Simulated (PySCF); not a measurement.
C4H9S (SMILES [CH2]C(C)(C)S), doublet, at a GFN2-xTB geometry; PySCF with MP2/STO-3G.

This input is right and runs as meant.

The PySCF input:
```python
from pyscf import gto, scf, mp

mol = gto.M(
    atom='''
C     0.58743936    0.37937218    1.48279252
C     0.24494271   -0.33022421    0.30011842
C    -0.80105123   -1.41535076    0.45284245
C     1.41092554   -0.75110211   -0.57326414
S    -0.64174228    1.10319047   -0.80711740
H    -0.12440477    0.49367211    2.27999453
H     1.47810212    0.97792090    1.52002766
H    -0.35156060   -2.27653823    0.94591929
H    -1.17349404   -1.72970817   -0.51913272
H    -1.63885989   -1.07321425    1.05655524
H     1.05683430   -1.10915794   -1.53692940
H     1.95956425   -1.55286840   -0.08168852
H     2.08692557    0.08392280   -0.73928868
H    -1.67876878    1.23875316    0.01348557
''',
    basis='sto-3g',
    spin=1,
    verbose=5,
)

mf = scf.UHF(mol)
mf.kernel()

pt = mp.MP2(mf)
pt.kernel()
print('E(MP2) = %.10f' % pt.e_tot)
mf.analyze()
```

It converges to -548.18960 Eh.

Edit:
```diff
-H    -1.17349404   -1.72970817   -0.51913272
```

Task: What happens when this is run?

Result: The line of atom 9 (H) was lost. The program stops before any SCF cycle: `RuntimeError: Electron number 48 and spin 1 are not consistent`.

Edit:
```diff
 ''',
-    basis='sto-3g',
+    basis='sot-3g',
     spin=1,
```

Task: What happens when this is run?

Result: The basis name is misspelt as sot-3g. The program stops before any SCF cycle: `pyscf.lib.exceptions.BasisNotFoundError: sot-3g`.

Edit:
```diff
 mf = scf.UHF(mol)
-mf.kernel()
+mf.kernel
+print('E =', mf.e_tot)
 print('E(MP2) = %.10f' % pt.e_tot)
-mf.analyze()
```

Task: Predict the outcome of the edited job.

Result: mf.kernel was named but not called. The script prints E = 0, as no SCF has run by then; the correlated step runs the SCF itself and ends at -548.18960 Eh, so the printed SCF energy alone is wrong.

Edit:
```diff
     basis='sto-3g',
-    spin=1,
+    spin=3,
 )
```

Task: Predict the outcome of the edited job.

Result: The spin was typed as 3, another state of the same parity. The run ends without an error, but with the wrong result: -547.97026 Eh against -548.18960 Eh for the correct input (137.6 kcal/mol). Signs: electrons (alpha, beta) 26, 23 in place of 25, 24; <S^2> 3.77 in place of 0.83; MP2 correlation energy -0.1938 Eh in place of -0.2197 Eh.
